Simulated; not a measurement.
System: SnO2H2, charge 0, singlet. SnO2H2 (SMILES [OH][Sn][OH]).
B3LYP-D3(BJ)/def2-TZVP minimum from the program:
```
O
H 1 0.9629
Sn 1 2.0048 2 117.21
O 3 1.9831 1 92.18 2 -180.00
H 4 0.9662 3 112.54 1 0.00
```

Property: atomisation energy (electronic, to ground-state atoms), in kJ/mol. Open shells are spin-unrestricted; no spin-orbit coupling. Correlated methods leave the cores frozen (noble-gas shells, and filled d and f shells in the p block). Past Kr the def2 sets carry scalar-relativistic core potentials. CBS(X,Y): correlation extrapolated as X^-3, Hartree-Fock from the larger set. A bracket is a step between two methods taken in the basis named. For partners of very few electrons the exact lower level stands in for a higher one. Spin-orbit terms, left out, reach several kcal/mol for Br and I, and more for heavier atoms.

CCSD(T)/CBS(def2-TZVPP,def2-QZVPP) + [CCSDT(Q) - CCSD(T)]/def2-TZVPP gives 1711.2 kJ/mol.

**Question.** How far off this value is PBE/def2-TZVPD, in which direction, and how far these levels: r2SCAN/def2-TZVPD, B3LYP/def2-TZVPD, PBE0/def2-TZVPD, wB97M-V/def2-TZVPD, B2PLYP/def2-TZVPD, CCSD(T)/CBS(def2-TZVPP,def2-QZVPP)?

**Answer.** PBE gives 1736.4 kJ/mol, 25.2 kJ/mol above it. Differences of the others: r2SCAN/def2-TZVPD -21.3; B3LYP/def2-TZVPD -38.4; PBE0/def2-TZVPD -62.3; wB97M-V/def2-TZVPD -23.5; B2PLYP/def2-TZVPD -37.3; CCSD(T)/CBS(def2-TZVPP,def2-QZVPP) -1.7 kJ/mol.
